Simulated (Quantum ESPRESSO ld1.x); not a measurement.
ld1.x (Quantum ESPRESSO 7.5) input

```
 &input
    zed=98.0,
    iswitch=1,
    rel=1,
    lsd=1,
    dft='PW',
    config='[Rn] 5f9.5 6d0.5 7s1',
    verbosity='high',
    prefix='ld1',
    max_out_wfc=37,
    file_charge='ld1.rho',
 /
```

Command: `OMP_NUM_THREADS=1 ld1.x < ld1.in > ld1.out`

Standard output:

```
     Program LD1 v.7.5 starts

     --------------------------- All-electron run ----------------------------

     scalar relativistic calculation

     atomic number is 98.00
     dft =PW   lsd =1 sic =0 latt =0  beta=0.20 tr2=1.0E-14
     Exchange-correlation= PW
                           (   1   4   0   0   0   0   0)
     mesh =2149 r(mesh) =  99.38811 a.u. xmin = -8.00 dx = 0.00800
     1 Ry =  13.60569312 eV, c = 137.03599908

     n l     nl                  e(Ry)          e(Ha)          e(eV)
     1 0     1S 1( 1.00)   -9977.142688680   -4988.571344340-135745.9416665
     2 0     2S 1( 1.00)   -1912.608182661    -956.304091331 -26022.3599978
     2 1     2P 1( 3.00)   -1548.655505907    -774.327752954 -21070.5315666
     3 0     3S 1( 1.00)    -492.940242944    -246.470121472  -6706.7936735
     3 1     3P 1( 3.00)    -393.524786325    -196.762393163  -5354.1774790
     4 0     4S 1( 1.00)    -130.516341664     -65.258170832  -1775.7652922
     4 1     4P 1( 3.00)     -98.164798885     -49.082399442  -1335.6001291
     3 2     3D 1( 5.00)    -316.155346553    -158.077673277  -4301.5126244
     5 0     5S 1( 1.00)     -30.329823876     -15.164911938   -412.6582761
     5 1     5P 1( 3.00)     -20.012908780     -10.006454390   -272.2894954
     4 2     4D 1( 5.00)     -68.737427202     -34.368713601   -935.2203406
     6 0     6S 1( 1.00)      -4.857663478      -2.428831739    -66.0918786
     5 2     5D 1( 5.00)     -10.043526496      -5.021763248   -136.6491394
     4 3     4F 1( 7.00)     -38.580401885     -19.290200943   -524.9131086
     6 1     6P 1( 3.00)      -2.442268710      -1.221134355    -33.2287586
     5 3     5F 1( 7.00)      -1.025684901      -0.512842450    -13.9551540
     6 2     6D 1( 0.50)      -0.577345950      -0.288672975     -7.8551918
     7 0     7S 1( 1.00)      -0.773770584      -0.386885292    -10.5276851
     1 0     1S 2( 1.00)   -9977.142051786   -4988.571025893-135745.9330011
     2 0     2S 2( 1.00)   -1912.604751849    -956.302375924 -26022.3133192
     2 1     2P 2( 3.00)   -1548.652270158    -774.326135079 -21070.4875420
     3 0     3S 2( 1.00)    -492.898108221    -246.449054111  -6706.2204014
     3 1     3P 2( 3.00)    -393.480672595    -196.740336297  -5353.5772812
     4 0     4S 2( 1.00)    -130.484616940     -65.242308470  -1775.3336554
     4 1     4P 2( 3.00)     -98.135249008     -49.067624504  -1335.1980826
     3 2     3D 2( 5.00)    -316.119172144    -158.059586072  -4301.0204465
     5 0     5S 2( 1.00)     -30.196419441     -15.098209720   -410.8432163
     5 1     5P 2( 3.00)     -19.848234254      -9.924117127   -270.0489843
     4 2     4D 2( 5.00)     -68.704850128     -34.352425064   -934.7771069
     6 0     6S 2( 1.00)      -4.684386059      -2.342193030    -63.7343192
     5 2     5D 2( 5.00)      -9.855064798      -4.927532399   -134.0849874
     4 3     4F 2( 7.00)     -38.535574939     -19.267787470   -524.3032069
     6 1     6P 2( 3.00)      -2.304517160      -1.152258580    -31.3545533
     5 3     5F 2( 2.50)      -0.840903614      -0.420451807    -11.4410765
     6 2     6D 2( 0.00)      -0.482320309      -0.241160155     -6.5623021
     7 0     7S 2( 0.00)      -0.685165305      -0.342582652     -9.3221489

     final scf error:  6.1E-15 reached in  31 iterations

     Etot =  -65859.031104 Ry,  -32929.515552 Ha, -896057.766578 eV
     Total magnetization:    6.00 Bohr mag.

     Ekin =   79969.179156 Ry,   39984.589578 Ha, 1088036.110893 eV
     Encl = -169026.001824 Ry,  -84513.000912 Ha,-2299715.910617 eV
     Eh   =   24226.388343 Ry,   12113.194172 Ha,  329616.805279 eV
     Exc  =   -1028.596780 Ry,    -514.298390 Ha,  -13994.772133 eV

     normalization and overlap integrals

     s(1S/1S) =  1.000000  <r> =   0.0124  <r2> =    0.0002  r(max) =   0.0072
     s(1S/2S) = -0.063753
     s(1S/3S) = -0.027701
     s(1S/4S) = -0.014204
     s(1S/5S) = -0.007353
     s(1S/6S) = -0.003301
     s(1S/7S) = -0.001103
     s(2S/2S) =  1.000000  <r> =   0.0519  <r2> =    0.0032  r(max) =   0.0438
     s(2S/3S) = -0.018500
     s(2S/4S) = -0.009008
     s(2S/5S) = -0.004605
     s(2S/6S) = -0.002061
     s(2S/7S) = -0.000688
     s(2P/2P) =  1.000000  <r> =   0.0494  <r2> =    0.0030  r(max) =   0.0382
     s(2P/3P) = -0.013618
     s(2P/4P) = -0.006340
     s(2P/5P) = -0.003112
     s(2P/6P) = -0.001211
     s(3S/3S) =  1.000000  <r> =   0.1342  <r2> =    0.0207  r(max) =   0.1238
     s(3S/4S) = -0.006741
     s(3S/5S) = -0.003303
     s(3S/6S) = -0.001464
     s(3S/7S) = -0.000488
     s(3P/3P) =  1.000000  <r> =   0.1401  <r2> =    0.0228  r(max) =   0.1289
     s(3P/4P) = -0.005445
     s(3P/5P) = -0.002561
     s(3P/6P) = -0.000988
     s(4S/4S) =  1.000000  <r> =   0.2888  <r2> =    0.0941  r(max) =   0.2756
     s(4S/5S) = -0.002454
     s(4S/6S) = -0.001057
     s(4S/7S) = -0.000351
     s(4P/4P) =  1.000000  <r> =   0.3142  <r2> =    0.1121  r(max) =   0.2985
     s(4P/5P) = -0.001952
     s(4P/6P) = -0.000733
     s(3D/3D) =  1.000000  <r> =   0.1279  <r2> =    0.0191  r(max) =   0.1055
     s(3D/4D) = -0.004000
     s(3D/5D) = -0.001680
     s(3D/6D) = -0.000389
     s(5S/5S) =  1.000000  <r> =   0.5886  <r2> =    0.3873  r(max) =   0.5616
     s(5S/6S) = -0.000725
     s(5S/7S) = -0.000238
     s(5P/5P) =  1.000000  <r> =   0.6671  <r2> =    0.4995  r(max) =   0.6282
     s(5P/6P) = -0.000495
     s(4D/4D) =  1.000000  <r> =   0.3249  <r2> =    0.1213  r(max) =   0.3009
     s(4D/5D) = -0.001439
     s(4D/6D) = -0.000326
     s(6S/6S) =  1.000000  <r> =   1.2918  <r2> =    1.8657  r(max) =   1.1818
     s(6S/7S) = -0.000133
     s(5D/5D) =  1.000000  <r> =   0.7729  <r2> =    0.6784  r(max) =   0.7026
     s(5D/6D) = -0.000214
     s(4F/4F) =  1.000000  <r> =   0.3157  <r2> =    0.1160  r(max) =   0.2564
     s(4F/5F) = -0.000753
     s(6P/6P) =  1.000000  <r> =   1.6345  <r2> =    3.0150  r(max) =   1.4319
     s(5F/5F) =  1.000000  <r> =   1.1597  <r2> =    1.6608  r(max) =   0.8720
     s(6D/6D) =  1.000000  <r> =   2.8361  <r2> =    9.4508  r(max) =   2.1881
     s(7S/7S) =  1.000000  <r> =   3.4319  <r2> =   13.1803  r(max) =   3.0133
     s(1S/1S) =  1.000000  <r> =   0.0124  <r2> =    0.0002  r(max) =   0.0072
     s(1S/2S) = -0.063753
     s(1S/3S) = -0.027702
     s(1S/4S) = -0.014202
     s(1S/5S) = -0.007368
     s(1S/6S) = -0.003276
     s(1S/7S) = -0.001073
     s(2S/2S) =  1.000000  <r> =   0.0519  <r2> =    0.0032  r(max) =   0.0438
     s(2S/3S) = -0.018501
     s(2S/4S) = -0.009007
     s(2S/5S) = -0.004614
     s(2S/6S) = -0.002045
     s(2S/7S) = -0.000669
     s(2P/2P) =  1.000000  <r> =   0.0494  <r2> =    0.0030  r(max) =   0.0382
     s(2P/3P) = -0.013619
     s(2P/4P) = -0.006340
     s(2P/5P) = -0.003119
     s(2P/6P) = -0.001194
     s(3S/3S) =  1.000000  <r> =   0.1342  <r2> =    0.0207  r(max) =   0.1238
     s(3S/4S) = -0.006741
     s(3S/5S) = -0.003309
     s(3S/6S) = -0.001453
     s(3S/7S) = -0.000475
     s(3P/3P) =  1.000000  <r> =   0.1401  <r2> =    0.0228  r(max) =   0.1289
     s(3P/4P) = -0.005445
     s(3P/5P) = -0.002567
     s(3P/6P) = -0.000974
     s(4S/4S) =  1.000000  <r> =   0.2888  <r2> =    0.0941  r(max) =   0.2756
     s(4S/5S) = -0.002458
     s(4S/6S) = -0.001048
     s(4S/7S) = -0.000341
     s(4P/4P) =  1.000000  <r> =   0.3142  <r2> =    0.1121  r(max) =   0.2985
     s(4P/5P) = -0.001956
     s(4P/6P) = -0.000723
     s(3D/3D) =  1.000000  <r> =   0.1279  <r2> =    0.0191  r(max) =   0.1055
     s(3D/4D) = -0.004001
     s(3D/5D) = -0.001684
     s(3D/6D) = -0.000373
     s(5S/5S) =  1.000000  <r> =   0.5878  <r2> =    0.3863  r(max) =   0.5616
     s(5S/6S) = -0.000722
     s(5S/7S) = -0.000232
     s(5P/5P) =  1.000000  <r> =   0.6661  <r2> =    0.4981  r(max) =   0.6282
     s(5P/6P) = -0.000490
     s(4D/4D) =  1.000000  <r> =   0.3248  <r2> =    0.1213  r(max) =   0.3009
     s(4D/5D) = -0.001443
     s(4D/6D) = -0.000313
     s(6S/6S) =  1.000000  <r> =   1.2979  <r2> =    1.8840  r(max) =   1.1818
     s(6S/7S) = -0.000128
     s(5D/5D) =  1.000000  <r> =   0.7719  <r2> =    0.6769  r(max) =   0.7026
     s(5D/6D) = -0.000206
     s(4F/4F) =  1.000000  <r> =   0.3157  <r2> =    0.1159  r(max) =   0.2585
     s(4F/5F) = -0.000747
     s(6P/6P) =  1.000000  <r> =   1.6470  <r2> =    3.0618  r(max) =   1.4434
     s(5F/5F) =  1.000000  <r> =   1.1793  <r2> =    1.7341  r(max) =   0.8720
     s(6D/6D) =  1.000000  <r> =   2.9485  <r2> =   10.3333  r(max) =   2.2234
     s(7S/7S) =  1.000000  <r> =   3.5293  <r2> =   14.0109  r(max) =   3.0619

     ------------------------ End of All-electron run ------------------------
```

Run on one thread of a shared host, so times are rough (Intel(R) Xeon(R) Processor @ 2.60GHz): 0.99 s of CPU time, 1 s wall, 31 iterations on 2149 mesh points.
